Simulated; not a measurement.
Input (HSE06/def2-TZVPD):

Input:
```yaml
crystal:
  periodic: [false, false, false]
  atoms:
    - {symbol: B, position_ang: [0.03154051, 0.00000000, -0.86289106]}
    - {symbol: N, position_ang: [-0.04724772, 0.00000000, 0.41798935]}
    - {symbol: H, position_ang: [0.17303150, 0.00000000, 1.38852984]}
basis:
  gaussian:
    orbitals: def2-TZVPD
hamiltonian:
  xc: {name: HSE06}
total_charge: -1
output: {forces: true}
```

Output:

```
WARN dft: RAYON_NUM_THREADS=1 ignored (pool sized by the plan → 1); use --threads N
Functional definition: HSE06
integrals: 0.01 GiB planned
395 factors; their error is unknown
integrals: 0.04 GiB planned
54 factors; integrals over basis functions are off by at most 5.2e-5 eV
mean field: 0.17 GiB planned
mean field evaluation 1: about -2178.8529 eV, gradient 1.6e1 eV
mean field evaluation 2: about -2177.3569 eV, gradient 2.4e1 eV
mean field evaluation 4: about -2179.6408 eV, gradient 2.3e0 eV
mean field evaluation 8: about -2179.6593 eV, gradient 2.0e-2 eV
mean field -2179.65929901 eV, -80.1010018124 hartree, gradient 4.2e-5 eV, S^2 0.000000; 0 other end points of the search recorded, 0 dependent functions left out
the calculation of the forces begins
reference -2179.65933737 eV, -80.1010032220 hartree; 7, 7 occupied and 76, 76 virtual orbitals, 395 factors
Total energy: -2179.65933737 eV, -80.1010032220 hartree
Atom 0 at     0.031541     0.000000    -0.862891 Å, force    -0.025217     0.000000     0.030943 eV/Å
Atom 1 at    -0.047248     0.000000     0.417989 Å, force     0.049557    -0.000000    -0.059269 eV/Å
Atom 2 at     0.173032     0.000000     1.388530 Å, force    -0.024340     0.000000     0.028326 eV/Å
Dipole moment:     0.060930    -0.000000     1.047676 e Å
```
